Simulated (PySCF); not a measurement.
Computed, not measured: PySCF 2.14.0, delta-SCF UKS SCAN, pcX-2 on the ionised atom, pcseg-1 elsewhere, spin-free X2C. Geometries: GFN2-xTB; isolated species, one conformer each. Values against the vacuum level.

Question: Order these sites by rising C 1s binding energy.
A. C5 in `[CH2:1]=[CH:2][P@H:3](=[O:4])[CH2:5][OH:6]`
B. C1 in `[H]/[P:4]=[CH:3]\[O:2][CH3:1]`
C. C5 in `[O+:1]#[C:2][CH2:3][CH:4]1[CH2:5][CH2:6]1`
D. C3 in `[CH2:1]=[CH:2][CH2:3][CH2:4][C:5]#[O+:6]`
E. C2 in `[CH2:1]=[C:2]=[P:3][C:4]([F:5])([F:6])[F:7]`
F. C2 in `[CH2:1]=[CH:2][C@@H:3]1[CH2:4][C@H:5]1[O-:6]`

Answer: F (285.46 eV), E (291.16 eV), A (292.28 eV), B (292.74 eV), C (295.58 eV), D (296.78 eV).

From the lowest up, the atoms are bonded to: C (double bond), C and H in a species of charge -1 (285.46); C (double bond) and P (double bond) (291.16); O, 2 H and P (292.28); O and 3 H (292.74); 2 C and 2 H in a species of charge +1 (295.58); 2 C and 2 H in a species of charge +1 (296.78).

Question: Order these sites by rising O 1s binding energy.
A. O4 in `[CH2:1]=[CH:2][P@H:3](=[O:4])[CH2:5][OH:6]`
B. Oxygen in `[C@H]1(C=C)[C@H]([O-])C1`
C. Oxygen in `[H]/P=C\OC`
D. Oxygen in `[O+]#CCC1CC1`

Answer: B (529.39 eV), A (536.54 eV), C (539.48 eV), D (547.63 eV).

From the lowest up, the atoms are bonded to: C in a species of charge -1 (529.39); P (double bond) (536.54); 2 C (539.48); C (triple bond) in a species of charge +1 (547.63).

Question: Order these sites by rising P 1s binding energy.
A. Phosphorus in `O=[PH]1CC1`
B. Phosphorus in `P(=C/OC)/[H]`
C. Phosphorus in `C(F)(P=C=C)(F)F`

Answer: B (2149.38 eV), C (2150.68 eV), A (2152.19 eV).

The highest is bonded to O (double bond), 2 C and H, the lowest to C (double bond) and H; the range is 2.81 eV.

2 of these hole states are spin-contaminated (⟨S²⟩ up to 0.95, against 0.75; counted from 0.85) and less certain. The basis sets have no added diffuse functions, a weakness for anions.

Time and hardware: 7 timed runs behind this (inputs of 9 to 13 atoms) took 19 s to 3.3 min of wall time each (median 65 s), on one thread of various Arm Neoverse and Intel Xeon processors (where recorded). Some hosts were shared with other jobs, which can slow a run.
